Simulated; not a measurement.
Someone proposes this structure and relaxes it. H5OSi2 (intended: SMILES [SiH2]O[SiH3]), every atom displaced at random, sigma 0.30 A.

```xyz
8

Si     1.9947    -0.5362     0.3930
O     -0.2304    -0.3062     0.3643
Si    -1.6403     0.2720     0.0049
H      2.2102    -1.1571    -0.5946
H      3.3884     0.5439     0.5146
H     -1.3928     1.5635    -0.4529
H     -1.3740    -0.4591    -1.3399
H     -2.9558     0.0792     1.1107
```
Charge 0, spin multiplicity 2.

Calculation: B3LYP (VWN5)/def2-TZVP, unrestricted as run.

After 26 energy evaluations the energy has fallen by 134.2 kcal/mol and the intended bonds are there. Against the start: Newly counted as bonds: Si1–O2 (2.24 → 1.64 Å), Si1–H5 (1.77 → 1.49 Å), Si3–H8 (1.73 → 1.48 Å). The end point (C1): minimum.

Final geometry:
Bonds (Å): Si1–O2 1.640, Si1–H4 1.492, Si1–H5 1.488, O2–Si3 1.641, Si3–H6 1.479, Si3–H7 1.482, Si3–H8 1.482; angles (°): O2–Si1–H4 109.8, O2–Si1–H5 108.0, H4–Si1–H5 110.1, Si1–O2–Si3 152.5, O2–Si3–H6 108.3, O2–Si3–H7 110.2, O2–Si3–H8 109.9, H6–Si3–H7 109.6, H6–Si3–H8 109.6, H7–Si3–H8 109.2.

At the end point <S²> = 0.75. Bonds are judged by distance (1.2 times the sum of covalent radii, 1.32 for bridging hydrogen, 1.5 where pieces are held stiffly; atoms across a flat four-ring of two O, N, S or halogen bridges, and doubly bridged s-block atoms, are not joined).
